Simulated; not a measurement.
C$_{6}$H$_{10}$Cl$_{2}$Ge, SMILES `C=C[CH2][Ge]([Cl])([Cl])[CH2]C=C`, 19 atoms. Total charge 0; spin multiplicity 1. Correlated methods include outer-core shells of Ge, which these sets cover unevenly. Scalar relativity is left out up to krypton. Hardware: A = 4 threads of an AMD EPYC 7R13 on a shared host and a share of an NVIDIA H100 80 GB; B = 4 threads of an AMD EPYC 7R13 on a shared host. Correlated methods freeze the cores.

(1) How many basis functions does each run have, and how long does it take? RKS PBE0-D4/def2-QZVPP energy [A]; RHF-CCSD(T)/def2-TZVPP energy [A]; RKS ωB97M-V/def2-QZVPP energy [A]; RHF-MP2/def2-QZVPP energy [A]; RKS ωB97M-V/def2-SVP energy [B]; RKS B3LYP-D4/def2-TZVPP energy and forces [A]; RKS PBE0-D4/def2-TZVPP energy [A]; RHF-CCSD(T)/def2-SVP energy [A]; RKS PBE0-D4/def2-TZVP relaxation (13 steps) [A]; RKS BLYP-D4/def2-TZVPP energy [A]; RKS PBE0-D4/def2-SVP energy [B]; direct RPA on PBE orbitals/def2-TZVPP energy [A]. (An estimate is asked.)

Answers

(1) The program gave: Other jobs shared the machine, so times are rough.

```csv
level,job,functions,wall time,peak host memory (GiB)
RKS BLYP-D4/def2-TZVPP,energy [A],458,2.7 s,0.98
RKS PBE0-D4/def2-TZVPP,energy [A],458,2.7 s,0.98
RHF-CCSD(T)/def2-SVP,energy [A],202,3.5 s,1.1
RKS B3LYP-D4/def2-TZVPP,energy and forces [A],458,3.7 s,1.1
RKS PBE0-D4/def2-QZVPP,energy [A],871,4.3 s,1.5
direct RPA on PBE orbitals/def2-TZVPP,energy [A],458,4.5 s,2.2
RKS PBE0-D4/def2-SVP,energy [B],202,5.5 s,1.1
RKS ωB97M-V/def2-QZVPP,energy [A],871,7 s,1.6
RHF-MP2/def2-QZVPP,energy [A],871,8 s,1.6
RKS ωB97M-V/def2-SVP,energy [B],202,13 s,1.1
RKS PBE0-D4/def2-TZVP,relaxation (13 steps) [A],368,30 s,1.2
RHF-CCSD(T)/def2-TZVPP,energy [A],458,41 s,1.1
```

B3LYP here is the variant with VWN-RPA as its local correlation; programs differ in this.
